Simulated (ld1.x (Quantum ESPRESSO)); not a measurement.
Scattering properties, PAW potential for polonium (Po)

* Element: polonium
* Generator: ld1.x (Quantum ESPRESSO) 7.5
* Type: PAW
* Functional: LDA (PZ)
* Relativity: scalar-relativistic
* Frozen core: [Kr] 4d10 4f14 5s2
* Valence charge: 22
* Reference configuration: 5p6 5d10 6s2 6p4
* Partial waves: 6s (bound): rcut 1.45, rcutus 1.85 bohr; 6s channel at 3.15 Ry: rcut 1.45, rcutus 1.85 bohr; 5p (bound): rcut 1.20, rcutus 1.45 bohr; 6p (bound): rcut 1.20, rcutus 1.45 bohr; 5d (bound): rcut 1.85, rcutus 2.05 bohr; 5d channel at -1.45 Ry: rcut 1.85, rcutus 2.05 bohr
* Local potential: all-electron potential smoothed inside 1.35 bohr (lloc = -1)
* Core correction: Bessel-smoothed model core inside 1.35 bohr
* Augmentation charge: BG, radius 1.25 bohr

The phase is arctan(r·u′/u) with u = r·R(r), unwrapped; energies in Ry, scanned from -10 to 5 Ry. A pole is an energy at which the radial function vanishes at the test radius. The pseudo phase is shifted by a multiple of π to meet the all-electron one at the reference energy, and phase errors are pseudo minus all-electron; the curves can meet again beyond the range given. Levels narrower than the energy grid can be missing from the lists of poles.

| channel | radius (bohr) | reference energy (Ry) | poles, all-electron | poles, pseudo | unbroken range about the reference energy with phases within 0.05 rad | phase error 1 Ry above the reference energy (rad) |
| --- | --- | --- | --- | --- | --- | --- |
| s | 2.25 | -1.26 | 0.86 | 0.86 | the whole range | +0.000 |
| p | 2.25 | -0.43 | -7.78, 3.21 | -7.78, 3.23 | the whole range | +0.000 |
| d | 2.25 | -2.45 | -2.21 | -2.25, -0.85 | -2.5 to -1.1 | +0.000 |

Note: ghost state, extra bound levels that the all-electron valence spectrum of the same l lacks: s at -228.4 eV (p, d not tested). A true bound ghost makes a file unfit for plane-wave use. Its overlap operator is not positive definite in a basis up to 400 Ry (lowest eigenvalue p -0.02, d -12.48), so the file is unfit for use: the generalised eigenproblem breaks down once the basis is large enough, and its test numbers describe a broken file.

Phases in the p channel:

```tsv
E (Ry)	all-electron	pseudo
-10.00	1.417	1.417
-9.76	1.414	1.414
-9.52	1.411	1.411
-9.28	1.408	1.408
-9.04	1.404	1.404
-8.80	1.399	1.399
-8.56	1.393	1.393
-8.32	1.384	1.384
-8.08	1.361	1.361
-7.84	0.018	0.047
-7.60	-1.706	-1.706
-7.36	-1.730	-1.730
-7.12	-1.740	-1.740
-6.88	-1.748	-1.748
-6.64	-1.754	-1.754
-6.40	-1.760	-1.760
-6.16	-1.765	-1.765
-5.92	-1.771	-1.771
-5.68	-1.777	-1.777
-5.44	-1.784	-1.784
-5.20	-1.790	-1.790
-4.96	-1.798	-1.798
-4.72	-1.806	-1.806
-4.48	-1.815	-1.815
-4.24	-1.824	-1.824
-4.00	-1.835	-1.835
-3.76	-1.847	-1.847
-3.52	-1.861	-1.861
-3.28	-1.876	-1.876
-3.04	-1.894	-1.894
-2.80	-1.915	-1.915
-2.56	-1.940	-1.940
-2.32	-1.970	-1.970
-2.08	-2.008	-2.008
-1.84	-2.055	-2.055
-1.60	-2.116	-2.116
-1.36	-2.199	-2.199
-1.12	-2.316	-2.316
-0.88	-2.486	-2.486
-0.64	-2.737	-2.737
-0.40	-3.088	-3.088
-0.16	-3.487	-3.487
0.08	-3.829	-3.829
0.32	-4.072	-4.072
0.56	-4.236	-4.236
0.80	-4.349	-4.349
1.04	-4.431	-4.430
1.28	-4.491	-4.491
1.52	-4.539	-4.538
1.76	-4.577	-4.576
2.00	-4.608	-4.607
2.24	-4.634	-4.634
2.48	-4.657	-4.657
2.72	-4.677	-4.677
2.96	-4.695	-4.694
3.20	-4.711	-4.711
3.44	-4.727	-4.726
3.68	-4.741	-4.740
3.92	-4.754	-4.753
4.16	-4.768	-4.766
4.40	-4.780	-4.779
4.64	-4.793	-4.792
4.88	-4.806	-4.804
```

The phases are scanned on a grid, which can step over a narrow ghost, so a range of agreement may be shorter than given.

Timing: the calculation behind this needed 2.8 s of wall time on one thread (processor not recorded).
